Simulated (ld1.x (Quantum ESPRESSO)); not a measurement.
How hard is this H TM potential?

* Element: H (Z = 1)
* Generator: ld1.x (Quantum ESPRESSO) 7.5
* Type: norm-conserving Troullier–Martins (Kleinman–Bylander form)
* Functional: PBE
* Relativity: scalar-relativistic
* Frozen core: none
* Valence charge: 1
* Reference configuration: 1s1
* Partial waves: 2p channel at -0.05 Ry: rc 1.00 bohr; 1s (bound): rc 0.95 bohr
* Local potential: the s channel
* Core correction: none

The pseudo-atom Hamiltonian at the reference potential is diagonalised in spherical Bessel functions j_l(qr) that vanish at 20 bohr, with q² up to the cutoff. All-electron valence levels (Ry): 1s -0.4772.

Problem. How do the lowest levels (Ry) of each channel move with the cutoff, and are there ghosts?

Solution.

```csv
cutoff (Ry),p #1,p #2,s #1,d #1,f #1,f #2,Σ f·Δε (mRy)
8,0.0294,0.1001,-0.4170,0.0773,0.1194,0.2591,60.2
15,0.0294,0.1000,-0.4492,0.0773,0.1194,0.2591,28.0
21,0.0294,0.1000,-0.4631,0.0773,0.1194,0.2591,14.1
35,0.0294,0.1000,-0.4733,0.0773,0.1194,0.2591,3.9
45,0.0294,0.1000,-0.4758,0.0773,0.1194,0.2591,1.5
60,0.0294,0.1000,-0.4769,0.0773,0.1194,0.2591,0.3
400,0.0294,0.1000,-0.4772,0.0773,0.1194,0.2591,0.0
```

Result: no extra level below or beside the all-electron valence levels (p, s, d, f tested); 10 mRy is reached at 30 Ry and 1 mRy at 50 Ry.

The run behind this needed 0.32 s (wall time) on one thread (processor not recorded).
